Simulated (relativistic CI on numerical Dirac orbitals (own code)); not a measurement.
Line list: Forbidden lines, Cn¹⁰⁸⁺

Computed by Dirac-Coulomb-Breit CI, orbitals from a KLI potential per configuration, model QED (radiative potential, 1s self-energy scaled to tabulated hydrogen-like ionisation energies up to Z = 110 and extrapolated), unscaled Slater integrals (own radial code, finite nucleus).

Configuration list (outside the closed core 1s2): 2s2, 2s.2p, 2p2, 2p.3s, 2p.3p, 2s.3s, 2s.3p, 2s.3d, 2s.4s, 2s.4p, 2s.4d, 2s.4f, 3s2, 3s.3p, 3p2. Levels of other configurations are missing.

```
λ vac (nm)            Lower             Upper  Type   A (s⁻¹)  log gf
   0.02820     2s2 1S_0 [1]   2s.4d 1D_2 [41]    E2  8.39e+13   -2.30
   0.02841  2s.2p 3P°_1 [3]  2s.4f 3F°_3 [40]    E2  6.61e+13   -2.25
   0.02860  2s.2p 3P°_0 [2]  2s.4p 3P°_2 [32]    E2  5.90e+12   -3.44
   0.02863  2s.2p 3P°_1 [3]  2s.4p 3P°_2 [32]    E2  8.77e+12   -3.27
   0.03442     2s2 1S_0 [1]   2s.3d 1D_2 [26]    E2  2.76e+14   -1.61
   0.03547  2s.2p 3P°_0 [2]  2s.3p 3P°_2 [19]    E2  9.22e+12   -3.06
   0.03551  2s.2p 3P°_1 [3]  2s.3p 3P°_2 [19]    E2  1.40e+13   -2.88
   0.03842  2s.2p 3P°_2 [5]  2s.4f 3F°_4 [43]    E2  8.95e+13   -1.75
   0.03862  2s.2p 1P°_1 [6]  2s.4f 1F°_3 [44]    E2  7.59e+13   -1.93
   0.03899  2s.2p 3P°_2 [5]  2s.4p 3P°_2 [32]    E2  5.60e+12   -3.20
   0.05297  2s.2p 3P°_2 [5]  2s.3p 3P°_2 [19]    E2  1.40e+13   -2.53
   0.05336  2s.2p 1P°_1 [6]  2s.3p 3P°_2 [19]    E2  5.82e+12   -2.91
   0.06206  2s.2p 3P°_2 [5]  2s.3p 3P°_0 [14]    E2  3.09e+13   -2.75
   0.06259  2s.2p 1P°_1 [6]  2s.3p 3P°_0 [14]    M1  5.65e+12   -3.48
   0.10738  2s.2p 3P°_0 [2]   2s.2p 3P°_2 [5]    E2  1.43e+11   -3.91
   0.10773  2s.2p 3P°_1 [3]   2s.2p 3P°_2 [5]    E2  2.15e+11   -3.73
   0.10773  2s.2p 3P°_1 [3]   2s.2p 3P°_2 [5]    M1  5.74e+12   -2.30
```

Terms are leading LS components. Brackets give the number of a level in order of energy, since labels repeat. The list gives strong lines, with weight on those to low levels, among the lowest 48 of 58 levels, so that lines to higher ones, which can be the strongest, are missing. Levels whose partners in the same complex of configurations lie outside the list can be far off, and so can their lines. Rates are taken at the computed energies, electric ones in the length gauge.

At this charge energies of transitions that change n are usually good to better than 1 %, and those within a shell (Δn = 0) to a few per cent.

LS names give the leading component of a level, which can be under half, so a name can repeat, a term be missing and a line seem to break the LS rules.

Run time: the run behind this needed 0.44 s (wall time) on one thread (processor not recorded).
